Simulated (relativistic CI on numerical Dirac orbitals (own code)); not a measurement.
Slater and spin-orbit integrals, Cn107+

Method of calculation: Dirac-Coulomb-Breit CI, KLI orbitals optimised for each configuration, a model potential for QED, unscaled Slater integrals (own radial code, finite nucleus).

Slater integrals F^k, G^k are unscaled and averaged over j, outside the closed core 1s2; ζ comes from projecting the Hamiltonian with its Breit term on Σ l·s of the shell.

- 2s2 2p: ζ(2p) = 6.1715e+07 cm⁻¹; <r>(2p) = 0.03851, <r^2>(2p) = 0.001876 (bohr units).
- 2s 2p2: F^2(2p,2p) = 2.2902e+06, G^1(2s,2p) = 2.6596e+06, ζ(2p) = 6.173e+07 cm⁻¹; <r>(2s) = 0.03916, <r^2>(2s) = 0.001889, <r>(2p) = 0.03851, <r^2>(2p) = 0.001876 (bohr units).
- 2p3: F^2(2p,2p) = 2.289e+06, ζ(2p) = 6.1746e+07 cm⁻¹; <r>(2p) = 0.03853, <r^2>(2p) = 0.001878 (bohr units).

Averages of the first 10 configurations, taken without configuration mixing, which lowers the lowest level and can move excited configurations by several eV; other configurations of the list can lie among them:

```json
{"Configuration": "2s2 2p", "Parity": "odd", "States": "6", "Average energy above the lowest level (eV)": "7647.8"}
{"Configuration": "2s 2p2", "Parity": "even", "States": "30", "Average energy above the lowest level (eV)": "15714.8"}
{"Configuration": "2p3", "Parity": "odd", "States": "20", "Average energy above the lowest level (eV)": "23899.0"}
{"Configuration": "2s2 3s", "Parity": "even", "States": "2", "Average energy above the lowest level (eV)": "31038.1"}
{"Configuration": "2s2 3p", "Parity": "odd", "States": "6", "Average energy above the lowest level (eV)": "33447.3"}
{"Configuration": "2s2 3d", "Parity": "even", "States": "10", "Average energy above the lowest level (eV)": "35074.0"}
{"Configuration": "2p2 3s", "Parity": "even", "States": "30", "Average energy above the lowest level (eV)": "47220.7"}
{"Configuration": "2s 2p 3s", "Parity": "odd", "States": "24", "Average energy above the lowest level (eV)": "39070.6"}
{"Configuration": "2p2 3p", "Parity": "odd", "States": "90", "Average energy above the lowest level (eV)": "49599.0"}
{"Configuration": "2p2 3d", "Parity": "even", "States": "150", "Average energy above the lowest level (eV)": "51231.0"}
```

The calculation behind this took 0.75 s on one thread (processor not recorded).
